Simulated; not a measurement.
Reactions of `O=C[SiH](O)O`.

Computed with an electronic-structure code on PBE0-D4/def2-TZVP structures; ΔE is electronic, products minus reactants. CCSD(T)/CBS is the MP2 limit (def2-TZVPP, def2-QZVPP) plus CCSD(T) − MP2 in def2-TZVPP, frozen cores. This one scheme is used for every species, atoms too. DFT in def2-TZVPP. B3LYP here is the variant with VWN-RPA as its local correlation; programs differ in this. Open shells (•) are unrestricted, without spin–orbit coupling. Spin–orbit coupling would lower the free atoms: a little for C, O, Si. Elements past krypton have def2 core potentials. For Sn outer-core shells are correlated without core-valence functions, so the limit isn't a true one: a few kJ/mol of doubt a bond, and 10 to 20 or more in all where bonds break to atoms. Each species was taken in one conformer, which may not be the lowest.

```
                                                         reaction  B3LYP-D4 (kcal/mol)  ωB97M-V (kcal/mol)  CCSD(T)/CBS(def2) (kcal/mol)
                          `O=C[SiH](O)O` → C• + 4 H• + 3 O• + Si•                859.4               866.4                         867.3
        `O=C[SiH](O)O` + `O[SiH2]F` → `O[SiH](O)O[SiH2]F` + `C=O`                -35.4               -34.6                         -35.5
                   `O=C[SiH](O)O` + CH₃OH → `CO[SiH](O)C=O` + H₂O                 -0.7                -0.3                          -1.1
                   `O=C[SiH](O)O` + CH₃SH → `CS[SiH](O)O` + `C=O`                -18.6               -18.4                         -19.1
  `O=C[SiH](O)O` + `C[SiH](S)Cl` → `C[Si](S)(Cl)C=O` + `O[SiH2]O`                 -0.3                 0.6                           0.3
`O=C[SiH](O)O` + `N[Si](F)(F)F` → `O[SiH](O)N[Si](F)(F)F` + `C=O`                -23.0               -22.7                         -22.9
                     `O=C[SiH](O)O` + HCl → `O=C[SiH](O)Cl` + H₂O                  0.9                 0.9                           0.4
            `O=C[SiH](O)O` + `[SnH4]` → `O=C[SiH](O)[SnH3]` + H₂O                 23.6                26.1                          23.1
    `O=C[SiH](O)O` + `CN[SiH2]F` → `CN([SiH2]F)[SiH](O)O` + `C=O`                -20.0               -20.3                         -20.6
                               `O=C[SiH](O)O` → `O=CO` + `O[SiH]`                 56.1                56.7                          60.1
```

Largest T1 diagnostic: 0.016, for `O=CO`.

Wall times of runs on species here (2 to 15 atoms): PBE0-D4/def2-TZVPP single point (22 runs), 0.2 to 15 s each on 2 to 4 threads, plus one NVIDIA H100 GPU for 2 of the runs; wB97M-V/def2-TZVPP single point (22 runs), 0.55 to 23 s each on 2 to 4 threads, plus one NVIDIA H100 GPU for 2 of the runs; CCSD(T)/def2-TZVPP single point (22 runs), 0.25 s to 16 min each on 2 to 4 threads, plus one NVIDIA H100 GPU for 4 of the runs; PBE0-D4/def2-TZVP vibrational analysis (17 runs), 0.8 s to 4.2 min each on 2 to 4 threads, plus one NVIDIA H100 GPU for one of the runs. They ran on various AMD EPYC, Arm Neoverse and Intel Xeon processors (where recorded). Some hosts and some GPUs were shared, so the times are rough. The program was a development build.
